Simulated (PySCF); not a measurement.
An unknown gives this computed stick spectrum. Level of theory: TDDFT PBE0/def2-SVPD, vertical, gas phase, core orbitals frozen in the response (PySCF 2.14.0, density-fitted response routines). Geometries: GFN2-xTB, one conformer each.

```csv
state,E (eV),λ (nm),f
S1,5.24,236.5,0.0000
S2,6.26,198.0,0.0003
S3,6.44,192.5,0.0001
S4,6.58,188.4,0.266
S5,6.70,185.1,0.0008
S6,6.98,177.6,0.0076
```

Orbital energies (eV): HOMO-3 -9.11, HOMO-2 -8.52, HOMO-1 -7.57, HOMO -6.51, LUMO 0.49, LUMO+1 0.64, LUMO+2 0.87.

Question: Which structure fits? All have the formula C7H10.
A. `CC1=CC=C(C)C1`
B. `C=C[C@H](C)C#CC`
C. `C#C[C@@H](C)C(=C)C`
D. `C=C=C(C)C1CC1`

Answer: D. Its S1 lies at 5.24 eV; the nearest of the others has S1 at 4.73 eV. S1 is HOMO→LUMO (96%). Löwdin shares by element: HOMO carbon 72% or more (atoms not listed hold the other 28%); LUMO carbon 75% or more (atoms not listed hold the other 25%). At the same level the other candidates give, for their lowest levels:
- `CC1=CC=C(C)C1`: 4.73 eV (f 0.145); 5.43 eV (f 0.000); 5.96 eV (f 0.000); 6.43 eV (f 0.000); 6.67 eV (f 0.001); T1 2.89 eV; HOMO -5.75, LUMO -0.29 eV
- `C#C[C@@H](C)C(=C)C`: 6.60 eV (f 0.016); 6.69 eV (f 0.019); 6.71 eV (f 0.018); 6.87 eV (f 0.013); 7.06 eV (f 0.009); T1 4.31 eV; HOMO -7.15, LUMO 0.32 eV
- `C=C[C@H](C)C#CC`: 6.18 eV (f 0.003); 6.33 eV (f 0.076); 6.68 eV (f 0.004); 6.81 eV (f 0.014); 6.84 eV (f 0.012); T1 4.47 eV; HOMO -7.15, LUMO 0.23 eV

Shape of the structure used: `[CH2:1]=[C:2]=[C:3]([CH3:4])[CH:5]1[CH2:6][CH2:7]1`: C2–C3–C5–C6 -37°.
Triplets come from the Tamm–Dancoff approximation.

Cost: 4 timed runs behind this (TDDFT PBE0/def2-SVPD; inputs of 17 atoms) took 34 to 98 s of wall time each, on one thread of various Arm Neoverse and Intel Xeon processors (where recorded). Some hosts were shared, so the times are rough.
